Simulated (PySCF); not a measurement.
This PySCF input asks for the NMR shieldings of `N#CC1=C(C[SiH3])[C@H]1Br`, C$_{5}$H$_{6}$BrNSi; the geometry comes from GFN2-xTB.

```python
import basis_set_exchange as bse
import numpy as np
from pyscf import gto, dft
from pyscf.prop import nmr

atoms = """
N     3.067027   -2.341066    0.748315
C     2.400297   -1.436891    0.501657
C     1.607519   -0.354438    0.211677
C     0.571502    0.212984   -0.396209
C    -0.634503    0.117151   -1.169694
Si   -2.138881   -0.222352    0.014920
C     1.352478    1.086403    0.496207
Br    0.582516    1.620583    2.241843
H    -0.564069   -0.704302   -1.882422
H    -0.823887    1.046104   -1.707357
H    -3.262585   -0.489254   -0.880412
H    -1.793941   -1.385706    0.826110
H    -2.366790    0.971284    0.820112
H     2.002638    1.879028    0.153087
"""
names = dict.fromkeys(["N", "C", "Si", "Br", "H"], "pcSseg-1")
basis = {el: gto.basis.parse(bse.get_basis(n, elements=[el], fmt="nwchem")) for el, n in names.items()}
mol = gto.M(atom=atoms, basis=basis, charge=0, verbose=0)
mf = dft.RKS(mol, xc="PBE0")
mf.grids.level = 2
mf.grids.alignment = dft.numint.BLKSIZE   # the property module wants whole blocks of grid points
mf.conv_tol = 1e-9
mf.kernel()

calc = nmr.RKS(mf)   # GIAO
C = mf.mo_coeff
Co = C[:, mf.mo_occ > 0]
resp = mf.gen_response(singlet=True, hermi=2)
def vind(x):   # induced exchange potential for any number of trial vectors
    d = np.einsum("pi,xij,qj->xpq", C, 2 * x.reshape(-1, C.shape[1], Co.shape[1]), Co, optimize=True)
    return np.einsum("xpq,pi,qj->xij", resp(d - d.transpose(0, 2, 1)), C, Co, optimize=True).ravel()
mo1, _ = nmr.rhf.solve_mo1(calc, with_cphf=vind)
sigma = calc.kernel(mo1)
for i, s in enumerate(sigma):   # ppm
    print("%2d %-2s %9.2f" % (i, mol.atom_pure_symbol(i), np.trace(s) / 3))
```

**Question.** What are the results?

**Answer.** 
```
 0 N     -90.05
 1 C      72.27
 2 C      86.20
 3 C      33.06
 4 C     170.68
 5 Si    409.85
 6 C     137.67
 7 Br   2010.33
 8 H      28.99
 9 H      29.05
10 H      27.49
11 H      27.69
12 H      27.15
13 H      27.26
```

These numbers come from an equivalent density-fitted implementation of the same equations, which agrees with the script to about 0.01 ppm for H and up to a few tenths of a ppm for heavy atoms, so last digits may differ.

Relativistic effects, spin–orbit coupling among them, are left out; they matter for Br and for the light atoms bonded to it.

Size and cost of the density-fitted run: 197 basis functions, 64 s wall time on 1 thread of an Arm Neoverse N1, shared host; peak memory 0.82 GiB.
